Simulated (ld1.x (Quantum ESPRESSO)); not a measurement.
Building the TM potential for palladium (PW91, scalar-relativistic).

```json
{"Element": "palladium", "Generator": "ld1.x (Quantum ESPRESSO) 7.5", "Type": "norm-conserving Troullier–Martins (Kleinman–Bylander form)", "Functional": "PW91", "Relativity": "scalar-relativistic", "Frozen core": "[Ar] 3d10", "Valence charge": "18", "Reference configuration": "4s2 4p6 4d8 5s0 5p0 (charge +2)", "Partial waves": "4p (bound): rc 1.25 bohr; 4d (bound): rc 1.25 bohr; 4s (bound): rc 1.65 bohr", "Local potential": "the s channel", "Core correction": "none"}
```

All-electron outer shells of the reference configuration (PW91, scalar-relativistic, ld1.x):

```tsv
shell	level (eV)	outermost node (bohr)	outermost maximum (bohr)
3d	-351.24	–	0.28
4s	-110.57	0.45	0.85
4p	-76.18	0.46	0.91
4d	-27.40	0.45	1.07
5s	-20.36	1.13	2.27
5p	-14.23	1.26	2.74
```

Calculated quality:

| Property | Result |
| --- | --- |
| Cutoffs needed | 90 Ry and 160 Ry (the cutoffs (Ry, on a coarse ladder) from which the occupation-weighted sum of valence levels, in a spherical-Bessel basis at the reference potential, stays within 10 and 1 mRy of its value at 400 Ry) |
| Ghost test | no extra level below or beside the all-electron valence levels (p, d, s, f tested) (spherical-Bessel basis up to 400 Ry, 20 bohr box) |
| Largest excitation error | +2204 meV (all-electron minus pseudo) for 4s2 4p6 4d9 5s1 5p0, out of 7 test configurations |

Generation and tests took about 4.4 s on one core of a shared server CPU.
